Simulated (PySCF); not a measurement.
Vertical excitations of a molecule C₂H₇FOSi from TDDFT-M06-2X/def2-SVPD in PySCF 2.14.0, as energy in eV (oscillator strength): 8.21 (0.005), 8.33 (0.013), 8.64 (0.020), 8.79 (0.060), 8.88 (0.013), 9.25 (0.005), 9.30 (0.069), 9.37 (0.030), 9.61 (0.060), 9.63 (0.017). Lowest triplet (TDA): 7.95 eV. Coordinates come from a B3LYP-D3(BJ)/def2-SVP optimisation. Other conformers were not sampled.

Task: Which molecule gave these data?
A) OCC[SiH2]F
B) COC[SiH2]F
C) CCO[SiH2]F
D) OC[C@H](F)[SiH3]

Result: C, CCO[SiH2]F
